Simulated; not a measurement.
The numbers below are computed, except where a source is named.
Be, configuration [He] 2s2 (the NIST ground configuration).

Level of theory: non-relativistic Kohn-Sham, LDA (Slater exchange, Perdew-Wang correlation), spin-polarised, spherical densities, point nucleus (a radial shooting solver on a logarithmic mesh with Libxc functionals).

Energy parts (eV):
part                    energy
total                 -393.109
kinetic                389.362
electron-nucleus      -907.666
Hartree                193.605
exchange-correlation   -68.410

Orbitals (lengths in bohr, moments of r in powers of bohr; <r^-3> diverges for s and p1/2):
| orbital | occ. | eigenvalue (eV) | <r^4> | <1/r> | <r^-3> |
|---|---|---|---|---|---|
| 1s | 2 | -104.9295 | 0.1646 | 3.626 | - |
| 2s | 2 | -5.5993 | 130.4 | 0.5437 | - |
| 2p | 0 | -2.1011 | 382.0 | 0.4235 | 0.2860 |

The highest occupied level is 2s at -5.599 eV. Virial ratio -V/T = 2.00962. The density falls to 0.001 e/bohr^3 at r = 4.15 bohr. The electron density at the nucleus is 34.86 e/bohr^3. For comparison, the ionisation energy in NIST's Atomic Spectra Database is 9.323 eV (measured). In exact Kohn-Sham theory the highest level is minus the ionisation energy, but local and semilocal functionals leave it too shallow, through self-interaction and a potential that decays too fast; potentials with the right tail come closer. Summed over all electrons, <r^2> = 17.01 bohr^2, which gives a Langevin (diamagnetic) susceptibility term of -13.5 x 10^-6 cm^3/mol.

The calculation behind this needed 0.07 s on one thread (processor not recorded).
